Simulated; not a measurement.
Neutral thorium inside a hard spherical wall (all orbitals vanish at R), configuration held at [Rn] 6d2 7s2 and not refilled when levels cross. Method: scalar-relativistic Kohn-Sham, PBEsol, spin-polarised, spherical densities, point nucleus; open shells are filled with parallel spins first (spin-orbit coupling, left out, can overturn this in heavy ions); computed with a radial shooting solver on a logarithmic mesh with Libxc functionals. Eigenvalues in eV for spin up, with the zero of energy where the potential of the charges vanishes at infinity; a dash marks a level that is unbound or too diffuse for the functional's potential to be trusted. A positive occupied level is held by the wall or, in an anion where self-interaction has pushed it up, behind a barrier. The pressure on the wall is -dE/dV.

\begin{tabular}{lrrrrrrrrr}
R (bohr) & E (hartree) & kinetic (hartree) & e(6s) & e(6p) & e(7s) & e(6d) & e(7p, empty) & e(7d, empty) & pressure (GPa) \\ \hline
free & -26441.0660 & 30855.166 & -46.033 & -23.574 & -4.745 & -3.468 & -1.369 & - & 0 \\
15 & -26441.0660 & 30855.167 & -46.031 & -23.573 & -4.744 & -3.467 & -1.358 & 1.083 & 0.000128 \\
12 & -26441.0657 & 30855.170 & -46.008 & -23.551 & -4.727 & -3.448 & -1.287 & 1.807 & 0.00493 \\
8 & -26441.0474 & 30855.307 & -45.364 & -22.931 & -4.192 & -2.909 & -0.132 & 5.739 & 0.699 \\
7 & -26441.0140 & 30855.506 & -44.643 & -22.252 & -3.492 & -2.291 & 1.148 & 8.721 & 2.56 \\
6 & -26440.9191 & 30855.988 & -43.266 & -20.979 & -1.874 & -1.025 & 3.909 & 14.202 & 10.0 \\
5 & -26440.6320 & 30857.283 & -40.658 & -18.614 & 2.149 & 1.702 & 10.321 & 25.102 & 45.8 \\
2.5 & -26426.3736 & 30910.337 & -2.602 & 24.877 & 115.39 & 64.067 & 151.52 & 201.80 & 10100 \\
2 & -26401.4066 & 30992.969 & 44.073 & 84.478 & 256.74 & 143.98 & 312.01 & 381.76 & 50200 \\
1.5 & -26309.0304 & 31271.975 & 208.42 & 283.34 & 658.43 & 379.22 & 750.21 & 847.24 & 369000 \\
\end{tabular}

Run times: 10 timed runs behind this took 0.33 to 0.37 s of wall time each (median 0.36 s), on one thread (processor not recorded).
